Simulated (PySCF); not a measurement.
# Spinor energies of At (astatine, neutral)

Start: [Xe] 4f14 5d10 6s2 6p5; 6p1/2 filled at m_j = +1/2; 6p3/2 filled at m_j = -3/2, -1/2, +1/2, +3/2. Calculated with PySCF 2.14 in x2c-TZVPall-2c (11s11p9d3f, 110 functions): generalised Hartree-Fock with the X2C-1e Hamiltonian and a Gaussian nucleus; one run each with spin-orbit coupling (SO) screened by Boettger's factors, then bare. This is a chosen level, not necessarily the ground level.

```
spinor shell  electrons  ε, screened SO (eV)  ε, bare SO (eV)  weight of nominal j (bare SO)  rms radius, bare SO (bohr)
       1s1/2          2             -96241.1         -96238.3                          1.000                      0.0172
       2s1/2          2             -17606.9         -17606.0                          1.000                      0.0694
       2p1/2          2             -16906.5         -16964.4                          1.000                      0.0584
       2p3/2          4             -14302.4         -14286.0                          1.000                      0.0673
       3s1/2          2              -4371.6          -4371.3                          1.000                       0.177
       3p1/2          2              -4055.5          -4068.4                          1.000                       0.169
       3p3/2          4              -3460.8          -3457.0                          1.000                       0.186
       3d3/2          4              -2952.1          -2962.5                          1.000                       0.162
       4s1/2          2              -1071.1          -1071.0                          1.000                       0.386
       4p1/2          2              -931.27          -934.55                          1.000                       0.387
       4p3/2          4              -780.75          -779.77                          1.000                       0.423
       4d3/2          4              -554.04          -556.44                          1.000                       0.428
       4d5/2          6              -525.20          -523.69                          1.000                       0.440
       4f5/2          6              -227.09          -228.88                          1.000                       0.451
       4f7/2          8              -220.59          -219.19                          1.000                       0.455
       5s1/2          2              -212.94          -212.93                          1.000                       0.843
       5p1/2          2              -160.49          -161.18                          1.000                       0.896
       5p3/2          4              -130.11          -129.91                          1.000                       0.979
       5d3/2          4              -52.572          -52.940                          1.000                        1.17
       5d5/2          6              -48.347          -48.132                          1.000                        1.22
       6s1/2          2              -25.729          -25.733                          0.998                        2.13
       6p1/2          1              -13.839          -13.923                          1.000                        2.52
       6p3/2          4               -9.382           -9.367                          0.999                        2.90
```

(1) Where does 3d5/2 lie, and what is the 3d spin-orbit splitting (bare SO)?

| quantity | screened SO | bare SO |
| --- | --- | --- |
| E (hartree) | -22897.77878 | -22900.59130 |
| M_J | 1/2 | 1/2 |
| ⟨J²⟩ | 0.764 | 0.764 |
| ⟨L²⟩ | 2.302 | 2.323 |
| ⟨S²⟩ | 1.030 | 1.050 |

Each row is a mean over spinors that exchange with the open shell spreads, by up to 1.018 eV (6s1/2).

Breit and QED terms are absent; they matter most for the inner s and p1/2 levels.

Densities and radii are taken from the X2C orbitals without a picture-change correction, which distorts them close to the nucleus.

Results:

(1) At -2820.9 eV, 141.58 eV above 3d3/2.
